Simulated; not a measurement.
Consider the redistribution: `[SiH3][O][Zn][Cl]` + `[OH][GaH][F]` → `[SiH3][O][ZnH]` + `[OH][Ga]([F])[Cl]`.

Computed with an electronic-structure code on PBE0-D4/def2-TZVP structures; ΔE is electronic, products minus reactants. CBS: MP2 limit from def2 TZ/QZ plus the TZ coupled-cluster correction, frozen cores. DFT in def2-TZVPP. HSE06 is defined as in plane-wave codes. For Ga outer-core shells are correlated without core-valence functions, which leaves a few kJ/mol of doubt a bond. Scalar relativity is left out up to krypton. One conformer a species, not always the lowest.

`[SiH3][O][Zn][Cl]`:

Cartesian coordinates in Å:
```
Si -0.222 0.786 0.899
O 0.587 0.086 -0.326
Zn 0.528 -1.206 -1.510
Cl 0.539 -2.710 -2.943
H -0.464 -0.179 2.010
H -1.547 1.300 0.449
H 0.579 1.923 1.421
```

`[OH][GaH][F]`:

```xyz
5

O    -0.726   -0.924   -0.571
Ga    0.174    0.410    0.171
F    -0.671    1.925   -0.026
H    -0.303   -1.781   -0.490
H     1.526    0.370    0.917
```

`[SiH3][O][ZnH]`:

```xyz
7

Si    0.541   -1.001    0.166
O    -0.281    0.372    0.397
Zn   -1.023    1.858   -0.195
H    -0.058   -1.823   -0.926
H     0.533   -1.814    1.414
H     1.961   -0.731   -0.203
H    -1.674    3.140   -0.652
```

`[OH][Ga]([F])[Cl]`:

Cartesian coordinates in Å:
```
O 0.260 1.217 0.629
Ga 0.039 -0.435 0.063
F 0.549 -1.713 1.116
Cl -0.805 -0.946 -1.808
H -0.043 1.877 -0.001
```

| level | ΔE (kJ/mol) | difference from CCSD(T)/CBS |
| --- | --- | --- |
| LDA (SPW92) | 4.0 | -14.8 |
| r2SCANh-D4 | 6.3 | -12.5 |
| r2SCAN0-D4 | 8.2 | -10.6 |
| HSE06-D4 | 7.6 | -11.2 |
| BHLYP-D4 | 10.6 | -8.2 |
| PBE | 5.4 | -13.4 |
| PBE0 | 8.8 | -10.0 |
| LC-ωPBE | 11.2 | -7.6 |
| HF/def2-TZVPP | 18.5 | -0.3 |
| CCSD/def2-TZVPP | 8.4 | -10.4 |
| CCSD(T)/CBS | 18.8 | 0 |

Largest T1 diagnostic among the species: 0.016.

At CCSD(T), def2-SVP lies −21.1 kJ/mol from the extrapolated value and def2-TZVPP −12.6 kJ/mol. In def2-TZVPP, CCSD(T) changes the Hartree–Fock value by −12.3 kJ/mol (the triples alone add −2.2 kJ/mol) and MP2 by −13.3 kJ/mol. From PBE to PBE0 (25 % exact exchange), in def2-TZVPP and without D4, ΔE moves by +3.5 kJ/mol.

Wall times of runs on species here (5 to 7 atoms): LC-wPBE/def2-TZVPP single point (2 runs), 1.1 to 2.4 s each on 4 threads; HSE06-D4/def2-TZVPP single point (2 runs), 2.2 to 3.5 s each on 2 threads; CCSD(T)/def2-SVP single point (2 runs), 2.8 to 4.1 s each on 2 threads; r2SCAN0-D4/def2-TZVPP single point (4 runs), 1.9 to 6 s each on 2 to 4 threads; PBE0-D4/def2-TZVP relaxation (4 runs), 19 to 40 s each on 2 to 4 threads; PBE0-D4/def2-TZVP vibrational analysis (4 runs), 38 to 88 s each on 2 to 4 threads. The processor was Arm Neoverse V1 (where recorded). Some hosts were shared with other jobs. The program was a development build.
